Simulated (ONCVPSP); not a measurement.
PBE ONCV dataset for francium, scalar-relativistic all-electron reference.

```json
{
 "Element": "francium (Fr)",
 "Generator": "ONCVPSP 4.0.1",
 "Type": "optimised norm-conserving Vanderbilt (ONCV)",
 "Functional": "PBE",
 "Relativity": "scalar-relativistic",
 "Frozen core": "[Xe] 4f14 5d10",
 "Valence charge": "9",
 "Reference configuration": "6s2 6p6 7s1",
 "Partial waves": "6s+7s: rc 2.50 bohr, ncon 3, nbas 7, qcut 4.9 1/bohr, 2 projectors; 6p: rc 2.95 bohr, ncon 5, nbas 8, qcut 3.6 1/bohr, 1 projector; d scattering state at 0.12 Ha: rc 3.05 bohr, ncon 4, nbas 7, qcut 3.7 1/bohr, 2 projectors, debl 3.5 Ha",
 "Local potential": "polynomial inside 2.25 bohr (lpopt 5, dvloc0 2 Ha)",
 "Core correction": "Teter function, fcfact 6, rcfact 1.3"
}
```

All-electron outer shells of the reference configuration (PBE, scalar-relativistic, ld1.x):

```
shell  level (eV)  outermost node (bohr)  outermost maximum (bohr)
   6s      -28.45                   0.88                      1.58
   6p      -12.21                   1.01                      1.93
   7s       -2.17                   2.12                      4.58
```

Q: Estimate the cutoffs (Ha) at which the residual kinetic energy of the hardest occupied pseudo-wave falls to 1 and 0.1 mHa per electron.

A: 8.0 Ha and 17 Ha.

Q: What does a ghost test show?

A: No bound ghost flagged; no localised positive-energy state flagged.

Q: Tests: 6s2 6p6 7s0; 6s2 6p6 7s0.5; 6s2 6p6 7s0 7p1; 6s2 6p5 7s1. Which has the largest error in its energy relative to the reference configuration, and how large is it?

A: 6s2 6p5 7s1, with -30 meV (all-electron minus pseudo) on +16.28 eV.

Timing: the ONCVPSP run behind this took 5 s of wall time on one thread (processor not recorded).
